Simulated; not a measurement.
PBE against PBE0 for [Cl6HOSi2]+, multiplicity 1. Each level is taken at its own relaxed geometries (where no basis is named, def2-SVP; DFT functionals carry a dispersion term only where D3 is named).

The structure compared is the lowest at PBE0 among those that both levels reach and that pass the checks made (modes over 15 cm⁻¹, clear bonding, no singlet with degenerate open orbitals and, where defined, T1 under 0.022 for singlets or 0.03 for open shells and <S²> within 0.1 of the pure value). Its geometry at PBE0:

```xyz
10

Cl    -0.7463     0.6733    -2.9819
Si    -1.0261     0.8691    -1.0050
Cl    -0.3624     2.5779    -0.2049
Cl    -2.8316     0.2947    -0.3687
O      0.1305    -0.3778    -0.3816
Si     0.9588    -0.6743     1.2017
Cl     2.5405     0.5474     1.2192
Cl     1.4187    -2.6183     1.0169
Cl    -0.4437    -0.2452     2.5617
H      0.3616    -1.0468    -1.0573
```
Charge +1, spin multiplicity 1.

| quantity | PBE | PBE0 | PBE − PBE0 |
|---|---|---|---|
| mean Cl–Si bond (Å) | 2.018 | 2.002 | +0.017 |
| mean O–H bond (Å) | 0.989 | 0.979 | +0.010 |
| mean O–Si bond (Å) | 1.832 | 1.811 | +0.021 |
| highest mode (cm⁻¹) | 3555 | 3694 | -139 |
| harmonic zero-point energy (kcal/mol) | 16.74 | 17.53 | -0.78 |

The ab initio and DFT runs are restricted. PBE started from a stationary point reached with GFN2-xTB; PBE0 started from a stationary point reached with GFN2-xTB. Only some starts were tried; other isomers or loose complexes may lie lower. Modes are matched by rank, not by symmetry. 

PBE0 is itself an approximate functional, so these are differences between two approximations. Differences are taken before rounding.
Bonds are judged by distance (1.2 times the sum of covalent radii, 1.32 for bridging hydrogen, 1.5 where pieces are held stiffly; atoms across a flat four-ring of two O, N, S or halogen bridges, and doubly bridged s-block atoms, are not joined).
